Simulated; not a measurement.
Reactions of `C=C=N[SiH](F)F`.

Isolated molecules relaxed with PBE0-D4/def2-TZVP; ΔE leaves out vibrations. CCSD(T)/CBS is the MP2 limit (def2-TZVPP, def2-QZVPP) plus CCSD(T) − MP2 in def2-TZVPP, frozen cores. This one scheme is used for every species. Functionals use def2-TZVPP. B3LYP here is the variant with VWN-RPA as its local correlation; programs differ in this. For Ge outer-core shells are correlated without core-valence functions, which leaves a few kJ/mol of doubt a bond. Scalar relativity is left out up to krypton. Each species was taken in one conformer, which may not be the lowest.

```
                                                                 reaction  ωB97M-V (kcal/mol)  B3LYP-D4 (kcal/mol)
                                    `C=C=N[SiH](F)F` → `F[Si]F` + `C=C=N`                49.4                 50.7
         `C=C=N[SiH](F)F` + `[OH][GeH3]` → `F[SiH](F)[O][GeH3]` + `C=C=N`               -16.1                -15.7
`C=C=N[SiH](F)F` + `C#CC(=O)[SiH3]` → `O=C([SiH3])[SiH](F)F` + `C#CN=C=C`                37.4                 35.5
                          `C=C=N[SiH](F)F` + H₂S → `F[SiH](F)S` + `C=C=N`                 3.5                  4.5
                                     `C=C=N[SiH](F)F` → `N=C1C(F)[SiH]1F`                98.6                100.5
                                      `C=C=N[SiH](F)F` → `C[Si](F)(F)C#N`               -20.9                -16.8
      `C=C=N[SiH](F)F` + `C=[N][AlH2]` → `C=N[SiH](F)F` + `C=C=[N][AlH2]`                -4.5                 -4.3
                      `C=C=N[SiH](F)F` + `BNB` → `BN[SiH](F)F` + `BN=C=C`                -1.8                 -3.7
```

Give the CCSD(T)/CBS values in the same order. (Best estimate.)

The program gave: 52.8, -16.3, 38.5, 3.8, 100.3, -23.3, -4.8, -2.2 kcal/mol.

Largest T1 diagnostic: 0.017, for `BN=C=C`.

Wall times of runs on species here (3 to 10 atoms): PBE0-D4/def2-TZVPP single point (18 runs), 0.25 to 5.5 s each; B97M-V/def2-TZVPP single point (17 runs), 0.55 to 15 s each; wB97M-V/def2-TZVPP single point (18 runs), 0.7 to 20 s each; PBE0-D4/def2-TZVP relaxation (18 runs), 0.6 to 95 s each; CCSD(T)/def2-QZVPP single point (4 runs), 8 to 54 s each; PBE0-D4/def2-TZVP vibrational analysis (17 runs), 2.9 s to 3.6 min each. They ran on 2 to 4 threads of various Arm Neoverse and Intel Xeon processors (where recorded). Some hosts were shared, so the times are rough. The program was a development build.
